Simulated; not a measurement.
Species: the holmium ion Ho4+. Configuration: [Xe] 4f9 (the NIST ground configuration). Calculated with a radial shooting solver on a logarithmic mesh with Libxc functionals: scalar-relativistic Kohn-Sham, BLYP, spin-unpolarised, spherical densities, finite nucleus; Fermi nuclear charge, rms radius 5.2022 fm.

Radial electron density D(r) = 4 pi r^2 rho(r):

| r (bohr) | D(r) (e/bohr) |
|---|---|
| 0.0008721 | 4.002 |
| 0.001172 | 6.444 |
| 0.001576 | 10.23 |
| 0.002119 | 15.94 |
| 0.002849 | 24.20 |
| 0.003831 | 35.53 |
| 0.005151 | 49.85 |
| 0.006925 | 65.88 |
| 0.00931 | 80.49 |
| 0.01252 | 89.18 |
| 0.01683 | 88.69 |
| 0.02263 | 82.04 |
| 0.03042 | 80.75 |
| 0.04123 | 95.97 |
| 0.05543 | 116.7 |
| 0.07452 | 116.1 |
| 0.1002 | 95.40 |
| 0.1347 | 94.96 |
| 0.1811 | 107.3 |
| 0.2435 | 79.67 |
| 0.3274 | 48.38 |
| 0.4402 | 55.52 |
| 0.5918 | 48.81 |
| 0.7956 | 25.39 |
| 1.07 | 14.40 |
| 1.45 | 8.374 |
| 1.949 | 2.779 |
| 2.621 | 0.4044 |
| 3.523 | 0.02069 |
| 4.737 | 0.0002543 |

D(r) has 4 maxima, at r = 0.0142, 0.0640, 0.178, 0.481 bohr, and minima at 0.0272, 0.117, 0.346 bohr, inside which lie 1.92, 11.14, 29.55 electrons.

The run behind this took 0.19 s of wall time on one thread of Arm Neoverse N1. The host was shared, so the time is rough.
